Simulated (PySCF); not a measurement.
Se(Br)(SiH3) (BrH₃SeSi), SMILES [Se]([SiH3])Br. Atoms are numbered in the order given.

```xyz
6

Se     0.8771    -0.5500     0.0000
Br    -0.3374     1.4819     0.0000
Si    -0.9960    -1.8964     0.0000
H     -0.4240    -3.2887     0.0000
H     -1.8220    -1.6640    -1.2313
H     -1.8220    -1.6640     1.2313
```

Geometry: PBE-D3(BJ)/def2-SVP. This is a generated structure with no PubChem entry under its InChIKey; it may be hypothetical.

These are ωB97X/def2-TZVPD run with PySCF values and carry that method's errors.

Mulliken values depend strongly on the basis, most of all with diffuse functions as here. ESP charges are fitted to the potential on shells at 1.4 to 2.0 van der Waals radii. Atomic charges (e):

```csv
atom,meta-Löwdin,ESP fit,IAO,Mulliken
Se1,-0.02,-0.03,(withheld),0.00
Br2,-0.16,-0.06,(withheld),-0.17
Si3,0.44,0.00,(withheld),0.36
H4,-0.08,0.06,(withheld),-0.09
H5,-0.08,0.02,(withheld),-0.05
H6,-0.08,0.02,(withheld),-0.05
```

Some entries are withheld; supply them. (An estimate is asked for; the answer gives what the named calculation found.)


- Se1, IAO: -0.05
- Br2, IAO: -0.15
- Si3, IAO: 0.54
- H4, IAO: -0.11
- H5, IAO: -0.11
- H6, IAO: -0.11
